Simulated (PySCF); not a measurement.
Geometries of 3 isomers of C5H7O2P, from PySCF 2.14.0, PBE0-D3(BJ)/def2-SVP geometry optimisation, gas phase. One conformer each, no zero-point energy, no frequencies.

**Question.** Which is lowest in electronic energy at this level?
A.
```xyz
15
angstrom
C     -2.468   -1.389    0.558
C     -1.791   -0.268    0.301
P     -0.492    0.244    1.423
O     -0.342   -0.592    2.643
O     -0.859    1.800    1.726
C      0.954    0.358    0.424
C      1.968    0.360   -0.248
C      3.178    0.362   -1.044
H     -2.228   -1.988    1.442
H     -3.274   -1.736   -0.096
H     -2.002    0.358   -0.573
H     -0.742    1.963    2.672
H      2.979   -0.013   -2.060
H      3.590    1.379   -1.129
H      3.945   -0.282   -0.587
```
B.
```xyz
15
angstrom
C     -0.123    2.892    0.904
C     -0.230    1.811    0.359
P     -0.292    0.242   -0.473
C     -1.968   -0.354   -0.176
O      0.208    0.254   -1.881
C      0.770   -0.815    0.679
C      2.206   -0.913    0.275
O      0.263   -1.363    1.623
H     -0.033    3.850    1.384
H     -2.069   -1.332   -0.668
H     -2.688    0.351   -0.614
H     -2.134   -0.460    0.904
H      2.745   -1.603    0.936
H      2.263   -1.232   -0.777
H      2.663    0.090    0.314
```
C.
```xyz
15
angstrom
C     -3.030   -1.134   -0.304
O     -2.962    0.218    0.093
C     -1.767    0.760    0.293
C     -1.474    2.042    0.644
P      0.286    2.244    0.788
C      0.470    0.597    0.365
C      1.677   -0.247    0.203
O     -0.709   -0.048    0.135
H     -2.508   -1.300   -1.259
H     -4.096   -1.363   -0.424
H     -2.594   -1.801    0.457
H     -2.238    2.801    0.802
H      1.753   -0.649   -0.821
H      2.579    0.345    0.407
H      1.664   -1.105    0.896
```

**Answer.** C. That is `COc1cpc(C)o1`, 12.9 kcal/mol below the next.

```json
{"SMILES": "COc1cpc(C)o1", "atoms numbered as above": "[CH3:1][O:2][c:3]1[cH:4][p:5][c:6]([CH3:7])[o:8]1", "E (Eh)": "-685.64696", "relative (kcal/mol)": "0.0", "relative (kJ/mol)": "0.0", "dipole (D)": "2.83"}
{"SMILES": "C=C[P@](=O)(O)C#CC", "atoms numbered as above": "[CH2:1]=[CH:2][P@:3](=[O:4])([OH:5])[C:6]#[C:7][CH3:8]", "E (Eh)": "-685.62647", "relative (kcal/mol)": "12.9", "relative (kJ/mol)": "53.8", "dipole (D)": "3.14"}
{"SMILES": "C#C[P@@](C)(=O)C(C)=O", "atoms numbered as above": "[CH:1]#[C:2][P@@:3]([CH3:4])(=[O:5])[C:6]([CH3:7])=[O:8]", "E (Eh)": "-685.60699", "relative (kcal/mol)": "25.1", "relative (kJ/mol)": "104.9", "dipole (D)": "2.24"}
```

As drawn, the lowest has an aromatic ring, which the highest lacks; the highest has a C=O bond, a C≡C bond and a P=O bond, which the lowest lacks.

Run times: 3 timed runs behind this (PBE0-D3(BJ)/def2-SVP geometry optimisation; inputs of 15 atoms) needed 38 s to 2 min of wall time each, on one thread of Arm Neoverse V1 or Intel Xeon 6975P-C (where recorded). Some hosts were shared with other jobs.
